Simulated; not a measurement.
The numbers below are computed, except where a source is named.
Pu II, 93 electrons, occupied as [Hg] 5f6 6p4 7s1 6d2 (not the ground configuration). Code: a radial shooting solver on a logarithmic mesh with Libxc functionals. Model: non-relativistic Kohn-Sham, r2SCAN, spin-polarised, spherical densities, point nucleus; open shells are filled with parallel spins first (spin-orbit coupling, left out, can overturn this in heavy ions); meta-GGA in the generalised Kohn-Sham scheme; relativity is left out, which matters for an element this heavy.

Radial electron density D(r) = 4 pi r^2 rho(r):

```
   r/bohr * D(r) (the largest magnitude, 175, reaches the edge; | marks zero)
 0.001012 | *
 0.001187 |  *
 0.001393 |   *
 0.001635 |    *
 0.001918 |     *
 0.002251 |       *
 0.002642 |         *
   0.0031 |            *
 0.003638 |               *
 0.004269 |                  *
  0.00501 |                      *
  0.00588 |                          *
   0.0069 |                              *
 0.008097 |                                 *
 0.009502 |                                    *
  0.01115 |                                     *
  0.01309 |                                     *
  0.01536 |                                    *
  0.01802 |                                   *
  0.02115 |                                   *
  0.02482 |                                    *
  0.02912 |                                        *
  0.03417 |                                             *
   0.0401 |                                                   *
  0.04706 |                                                      *
  0.05523 |                                                     *
  0.06481 |                                                  *
  0.07606 |                                               *
  0.08854 |                                               *
   0.1039 |                                                  *
   0.1219 |                                                     *
   0.1431 |                                                  *
   0.1679 |                                          *
   0.1971 |                                    *
   0.2312 |                                   *
   0.2714 |                                       *
   0.3185 |                                      *
   0.3737 |                              *
   0.4386 |                    *
   0.5146 |             *
   0.6039 |            *
   0.7087 |            *
   0.8317 |          *
    0.976 |       *
    1.145 |    *
    1.344 |   *
    1.577 |  *
    1.851 | *
    2.172 |*
    2.549 |*
    2.991 *
     3.51 *
    4.119 *
    4.834 *
    5.673 *
    6.657 *
    7.813 *
    9.168 *
    10.76 *
```

D(r) has 5 maxima, at r = 0.0121, 0.0498, 0.124, 0.294, 0.676 bohr, and minima at 0.0205, 0.0817, 0.215, 0.590 bohr, inside which lie 1.91, 11.41, 30.93, 62.42 electrons.

Timing: the run behind this needed 0.22 s (wall time) on one thread of AMD EPYC 7R43. The host was shared with other jobs, which can slow a run.
